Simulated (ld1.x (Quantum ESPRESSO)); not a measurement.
# Transferability test, PAW potential for lead (Pb)

```
Element                 : lead (Pb)
Generator               : ld1.x (Quantum ESPRESSO) 7.5
Type                    : PAW
Functional              : LDA (PZ)
Relativity              : scalar-relativistic
Frozen core             : [Kr] 4d10 4f14
Valence charge          : 22
Reference configuration : 5s2 5p6 5d10 6s2 6p2
Partial waves           : 5s (bound): rcut 1.15, rcutus 1.25 bohr; 6s (bound): rcut 1.15, rcutus 1.25 bohr; 5p (bound): rcut 1.40, rcutus 1.75 bohr; 6p (bound): rcut 1.40, rcutus 1.75 bohr; 5d (bound): rcut 1.70, rcutus 2.20 bohr; 5d channel at -1.25 Ry: rcut 1.70, rcutus 2.20 bohr; 5f channel at -0.1 Ry: rcut 1.70, rcutus 2.30 bohr; 5f channel at 0.75 Ry: rcut 1.70, rcutus 2.30 bohr
Local potential         : all-electron potential smoothed inside 1.25 bohr (lloc = -1)
Core correction         : a·sin(br)/r model core, default radius (core density twice the valence density)
Augmentation charge     : BESSEL, radius 0.95 bohr
```

Energies are relative to the spin-unpolarised reference configuration 5s2 5p6 5d10 6s2 6p2; without spin polarisation the order of configurations can differ from experiment. Not all tests gave a result: test run stopped at test 6 of 9 (negative rho).

Its overlap operator is not positive definite in a basis up to 400 Ry (lowest eigenvalue p -0.17), so the file is unfit for use: the generalised eigenproblem breaks down once the basis is large enough, and its test numbers describe a broken file.

| valence configuration | charge | ΔE all-electron (eV) | error AE − PS (meV) |
| --- | --- | --- | --- |
| 5s2 5p6 5d10 6s2 6p1 | +1 | 6.833 | +1.3 |
| 5s2 5p6 5d10 6s2 6p0 | +2 | 20.595 | +12 |
| 5s2 5p6 5d10 6s1 6p0 | +3 | 53.472 | -15 |
| 5s2 5p6 5d10 6s1 6p3 | 0 | 8.821 | +17 |
| 5s2 5p6 5d10 6s0 6p4 | 0 | 18.035 | +72 |

Note: ghost state, extra bound levels that the all-electron valence spectrum of the same l lacks: d at -48.5 eV (p not tested). A true bound ghost makes a file unfit for plane-wave use.

The run behind this needed 3 s on one thread (processor not recorded).
